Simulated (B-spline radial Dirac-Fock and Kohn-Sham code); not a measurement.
## Subshell cross sections of Fe⁺, photon energy 80 eV

System: iron as Fe⁺, [Ar] 3d5 4s2 (not the ground configuration).

These are calculated numbers from a radial B-spline solver; the model is the independent-particle Dirac-Slater model, thresholds from Dirac-Fock. The asymmetry parameter β is from the dipole term alone. Kinetic energies are from the vacuum level. Open shells are spread statistically over j, without multiplet splitting.

```csv
subshell,electrons,binding (eV),kinetic (eV),σ (kb),β
3d3/2,2,28.11,51.89,2330,0.60
3d5/2,3,27.94,52.06,3490,0.62
4s,2,16.15,63.85,104,2.00
```

Branching ratios of the spin-orbit partners (statistical value in brackets): 3d 1.50 (1.50).

At such low photon energies correlation between channels can change these cross sections by tens of per cent.
